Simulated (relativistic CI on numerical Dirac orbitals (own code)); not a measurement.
Energy levels of Ra IX

Method of calculation: Dirac-Coulomb-Breit CI, orbitals from a KLI potential per configuration, QED by a radiative potential, unscaled Slater integrals (own radial code, finite nucleus).

Configurations in the expansion (outside the closed core [Xe] 4f14): 5d¹⁰6s², 5d¹⁰6s6p, 5d¹⁰6s6d, 5d¹⁰6s5f, 5d¹⁰6s6f, 5d⁹6s²5f, 5d¹⁰6p6d, 5d¹⁰6s6g, 5d¹⁰6s7s, 5d⁹6s²6p, 5d¹⁰6p², 5d⁹5f6p², 5d¹⁰5f², 5d⁹5f³, 5d¹⁰6d², 5d⁹5f6d². Double excitations out of closed p, d and f shells are left out; levels of such configurations are missing from the list, as are those of other unlisted configurations, and high levels can miss mixing partners. These lack a partner that the ground configuration has and come out too high: 5d⁹6s²6p.

```
No.  Configuration  Term  J   E (eV)    %  Landé g  Lifetime (s)
  1        5d¹⁰6s²    ¹S  0   0.0000   99                       
  2       5d¹⁰6s6p   ³P°  0  13.4945   99                       
  3       5d¹⁰6s6p   ³P°  1  14.6552   83    1.417      1.90e-09
  4       5d¹⁰6s6p   ³P°  2  22.0771   99    1.501      3.79e-04
  5       5d¹⁰6s6p   ¹P°  1  25.1877   81    1.083      6.57e-11
  6        5d¹⁰6p²    ³P  0  34.6864   77               8.55e-11
  7       5d¹⁰6s5f   ³F°  2  38.0035  100    0.665      2.31e-05
  8       5d¹⁰6s5f   ³F°  3  38.1355   98    1.082      3.38e-05
  9       5d¹⁰6s5f   ³F°  4  38.3619  100    1.250      1.29e-04
 10       5d¹⁰6s5f   ¹F°  3  39.7283   98    1.000      1.17e-04
 11        5d¹⁰6p²    ³P  1  41.5711  100    1.501      4.82e-11
 12        5d¹⁰6p²    ¹D  2  41.5956   59    1.148      1.20e-10
 13       5d¹⁰6s6d    ³D  1  48.1768  100    0.499      2.37e-11
 14       5d¹⁰6s6d    ³D  2  48.2001   47    1.218      2.84e-11
 15       5d¹⁰6s6d    ³D  2  49.0244   53    1.236      4.22e-11
 16       5d¹⁰6s6d    ³D  3  49.4364  100    1.334      3.52e-11
 17        5d¹⁰6p²    ¹S  0  52.9101   74               3.95e-11
 18       5d¹⁰6s6d    ¹D  2  53.5463   54    1.065      1.74e-11
 19       5d¹⁰6s7s    ³S  1  56.9991  100    2.002      2.26e-11
 20       5d¹⁰6s7s    ¹S  0  58.3924   99               2.46e-11
 21       5d⁹6s²6p   ³P°  2  59.0297   59    1.335      1.83e-08
 22       5d⁹6s²6p   ³F°  3  59.4442   48    1.101      4.37e-08
 23       5d¹⁰6p6d   ³F°  2  63.5906   64    0.753              
 24       5d⁹6s²6p   ³F°  2  64.9497   69    0.753      1.18e-09
 25       5d⁹6s²6p   ³D°  1  65.3192   35    0.897      4.77e-11
 26       5d¹⁰6p6d   ³F°  3  66.1919   62    1.117              
 27       5d¹⁰6p6d   ³P°  2  66.2555   42    1.258              
 28       5d¹⁰6p6d   ³D°  1  66.3452   46    0.824              
 29       5d⁹6s²6p   ³F°  4  67.8181   99    1.250      2.66e-08
 30       5d⁹6s²6p   ¹D°  2  68.4809   56    1.174      4.01e-09
 31       5d⁹6s²6p   ¹P°  1  68.6433   70    1.144      1.39e-11
 32       5d⁹6s²6p   ³D°  3  69.1033   73    1.244      9.54e-09
 33       5d⁹6s²6p   ³P°  0  72.4853   87               1.97e-10
 34       5d¹⁰6p6d   ¹D°  2  72.4986   38    0.991              
 35       5d¹⁰6p6d   ³F°  4  72.5910   68    1.250              
 36       5d¹⁰6s6f   ¹F°  3  72.7555   21    1.097              
 37       5d¹⁰6p6d   ³P°  1  73.4368   40    1.078              
 38       5d¹⁰6s6f   ¹F°  3  73.8444   31    1.059              
 39       5d¹⁰6p6d   ³P°  0  73.9736   87                       
 40       5d¹⁰6p6d   ³D°  3  74.1616   28    1.134              
 41       5d¹⁰6s6f   ³F°  2  74.3595   33    1.046              
 42       5d¹⁰6p6d   ³P°  1  74.3701   31    1.060              
 43       5d¹⁰6s6f   ³F°  2  74.5436   56    0.902              
 44       5d¹⁰6s6f   ³F°  3  74.8172   68    1.120              
 45       5d⁹6s²6p   ³D°  2  74.8257   41    1.116      8.29e-11
```

Energies count from the lowest computed level; ° marks odd parity; lifetimes are radiative, by E1, M1, E2, M2, E3 decay to levels of this space only; some are left blank where a channel outside the calculation adds to the decay or the decay crosses a small, uncertain gap.

The mean weight of the leading LS term, summed over parents, in these 45 levels is 68 %, and that of the leading jj configuration (from the same eigenvectors) 80 %, so jj coupling describes them better and the LS labels are nominal.

At this charge configurations can still be misplaced by up to about 7 % of their energy. Levels and lines within the n = 5 or 6 shells can be off by up to 10 % or somewhat more, and those that change n by about 2 %, since core polarisation is missing. Levels that differ in their count of f electrons can be misplaced by several ten thousand cm⁻¹, since the correlation energy of f electrons is missing or only estimated; rates across such gaps can be off by orders of magnitude.

LS names give the leading component of a level, which can be under half, so a name can repeat, a term be missing and a line seem to break the LS rules.

Timing: the calculation behind this needed 2.1 s of wall time on one thread of Arm Neoverse V2. The host was shared with other jobs.
